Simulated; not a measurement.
Polarisability of neutral rutherfordium, [Rn] 5f14 6d2 7s2, at imaginary frequency. Calculated with a radial shooting solver on a logarithmic mesh with Libxc functionals: non-relativistic Kohn-Sham, LB94 model potential, spin-unpolarised, spherical densities, point nucleus; relativity is left out, which matters for an element this heavy. Response by self-consistent Sternheimer equations with the Hartree and adiabatic LDA kernel.

| w (hartree) | alpha1(iw) (bohr^3) |
|---|---|
| 0.00266 | 116.9 |
| 0.0143 | 115.8 |
| 0.0360 | 110.1 |
| 0.0697 | 95.17 |
| 0.118 | 71.95 |
| 0.186 | 48.42 |
| 0.280 | 30.76 |
| 0.413 | 19.38 |
| 0.605 | 12.33 |
| 0.892 | 7.845 |
| 1.35 | 4.836 |
| 2.12 | 2.764 |
| 3.59 | 1.389 |
| 6.94 | 0.5453 |
| 17.5 | 0.1249 |

Static values: alpha1 = 117.0 bohr^3 (17.33 angstrom^3; uncoupled 235.2). C6 = 1665, triple-dipole C9 = 136800 atomic units. One-pole (London) frequency 4 C6 / (3 alpha1^2) = 0.162 hartree, against 0.259 for minus the highest occupied eigenvalue. Recommended static value: 112 bohr^3 (Schwerdtfeger and Nagle, 2023 table).

Beside tabulated values, note that spin-unpolarised runs miss the spin-polarisation part of the exchange energy of open shells.

Time and hardware: the calculation behind this needed 1.1 s of wall time on one thread (processor not recorded).
